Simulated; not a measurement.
Results of a calculation; reference values are marked as such.
Ionisation ladder of cobalt, from Co XIX to Co XXVII. Each ion is in the ground configuration listed by NIST, and IE = E(next ion) - E(this ion), with E = 0 for the bare nucleus. Code: a radial shooting solver on a logarithmic mesh with Libxc functionals. Model: Dirac Kohn-Sham, PBE, spin-unpolarised, spherical densities, finite nucleus; open shells fill j = l - 1/2 first; Fermi nuclear charge, rms radius 3.7875 fm.

Co XIX: configuration [He] 2s2 2p5; E (hartree) -1195.80841; IE, Delta-SCF (eV) 1503.4; <r> HOMO (bohr) 0.217; IE, NIST (eV) 1505; kind exp.; error (eV) -1.1
Co XX: configuration [He] 2s2 2p4; E (hartree) -1140.55926; IE, Delta-SCF (eV) 1609.4; <r> HOMO (bohr) 0.213; IE, NIST (eV) 1606; kind semi-emp.; error (eV) +3.4
Co XXI: configuration [He] 2s2 2p3; E (hartree) -1081.41385; IE, Delta-SCF (eV) 1717.7; <r> HOMO (bohr) 0.210; IE, NIST (eV) 1724; kind semi-emp.; error (eV) -6.3
Co XXII: configuration [He] 2s2 2p2; E (hartree) -1018.28986; IE, Delta-SCF (eV) 1846.7; <r> HOMO (bohr) 0.203; IE, NIST (eV) 1844; kind semi-emp.; error (eV) +2.7
Co XXIII: configuration [He] 2s2 2p1; E (hartree) -950.42568; IE, Delta-SCF (eV) 1960.0; <r> HOMO (bohr) 0.200; IE, NIST (eV) 1961; kind semi-emp.; error (eV) -0.8
Co XXIV: configuration [He] 2s2; E (hartree) -878.39841; IE, Delta-SCF (eV) 2123.6; <r> HOMO (bohr) 0.232; IE, NIST (eV) 2119; kind semi-emp.; error (eV) +4.2
Co XXV: configuration [He] 2s1; E (hartree) -800.35623; IE, Delta-SCF (eV) 2215.7; <r> HOMO (bohr) 0.230; IE, NIST (eV) 2218.9; kind theory; error (eV) -3.1
Co XXVI: configuration [He]; E (hartree) -718.92913; IE, Delta-SCF (eV) 9589.2; <r> HOMO (bohr) 0.0557; IE, NIST (eV) 9544.2; kind theory; error (eV) +45.0
Co XXVII: configuration 1s1; E (hartree) -366.53430; IE, Delta-SCF (eV) 9973.9; <r> HOMO (bohr) 0.0550; IE, NIST (eV) 10012.1; kind theory; error (eV) -38.2

Reference values: NIST Atomic Spectra Database (exp. = measured, semi-emp. = semi-empirical, theory = theoretical value adopted there). Errors are taken from the NIST values before rounding. The ionisation energy per charge of the ion left behind rises most, in proportion, at Co XXVI ([He]), from 88.630 to 368.81 eV. Against the entries that are not theoretical the mean signed error is 0.0 % and the largest -0.4 %. Spin polarisation and multiplet splitting are left out, so open shells lie too high by an amount that depends on their filling.

Beside tabulated values, note that spin-unpolarised runs miss the spin-polarisation part of the exchange energy of open shells.

Timing: 9 timed runs behind this needed 0.02 to 3.6 s of wall time each (median 0.04 s), on one thread (processor not recorded).
